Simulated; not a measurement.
Species: the scandium ion Sc4+. Configuration: [Ne] 3s2 3p5. All-electron calculation, scalar-relativistic Kohn-Sham, BLYP, spin-polarised, spherical densities, point nucleus; open shells are filled with parallel spins first. Program: a radial shooting solver on a logarithmic mesh with Libxc functionals.

Local quantities along the radius. ELF = 1/(1 + alpha^2) is the electron localisation function; alpha = (tau - tau_W)/tau_unif compares the Pauli kinetic energy density with that of the uniform gas (summed over spins); r v_xc is r times the local exchange-correlation potential of spin up (hartree bohr); s = |grad rho|/(2 (3 pi^2)^(1/3) rho^(4/3)) is the reduced gradient; -r V(r) is the screened charge that the Kohn-Sham potential of spin up presents (atomic units). tau is taken from the large components.

r (bohr)	ELF	alpha	r v_xc	s	-r V(r)
0.004343	1.000	0.01458	-0.1160	0.4352	20.75
0.005477	1.000	0.01540	-0.1338	0.4323	20.67
0.006963	1.000	0.01663	-0.1564	0.4332	20.57
0.008852	1.000	0.01844	-0.1838	0.4382	20.45
0.01125	1.000	0.02110	-0.2164	0.4478	20.28
0.01431	0.999	0.02511	-0.2545	0.4626	20.08
0.01819	0.999	0.03141	-0.2978	0.4841	19.82
0.02293	0.998	0.04137	-0.3436	0.5127	19.51
0.02916	0.996	0.05937	-0.3931	0.5531	19.12
0.03706	0.991	0.09370	-0.4411	0.6071	18.65
0.04712	0.973	0.1654	-0.4828	0.6768	18.08
0.0599	0.903	0.3277	-0.5130	0.7565	17.42
0.07614	0.673	0.6973	-0.5297	0.8122	16.64
0.0968	0.357	1.343	-0.5383	0.7505	15.75
0.1221	0.261	1.683	-0.5577	0.5221	14.79
0.1552	0.412	1.195	-0.6430	0.3179	13.73
0.1973	0.690	0.6698	-0.7662	0.3147	12.61
0.2508	0.833	0.4481	-0.8474	0.4391	11.43
0.3188	0.841	0.4350	-0.8569	0.6424	10.25
0.4053	0.620	0.7830	-0.7891	0.9123	9.127
0.5111	0.166	2.241	-0.7014	0.9488	8.099
0.6498	0.182	2.121	-0.6976	0.3659	7.139
0.826	0.706	0.6457	-0.9148	0.3044	6.431
1.05	0.880	0.3689	-0.9601	0.5822	5.717
1.335	0.852	0.4168	-0.8684	1.016	5.150
1.697	0.665	0.7099	-0.6854	1.827	4.757
2.14	0.260	1.689	-0.5403	3.601	4.553
2.721	0.025	6.200	-0.5246	8.741	4.526
3.459	0.001	38.47	-0.2245	27.79	4.224

On this mesh the ELF has minima near r = 0.12, 0.58 bohr, which separate the shells, and maxima near 0.28 (0.85), 1.1 (0.88).

Self-consistent cycle (total energy in hartree, residual of the potential): 1: -757.545971, 7e+00; 2: -759.094722, 4e+00; 3: -759.973525, 2e-01; 4: -759.975270, 1e-01; 5: -759.975865, 3e-03; 6: -759.975859, 6e-04; 7: -759.975859, 2e-04; 8: -759.975859, 3e-06; 9: -759.975859, 1e-06; 10: -759.975859, 6e-07; 11: -759.975859, 3e-08; 12: -759.975859, 9e-09; 13: -759.975859, 5e-09; 14: -759.975859, 3e-10.

The run behind this took 0.15 s of wall time on one thread (processor not recorded).
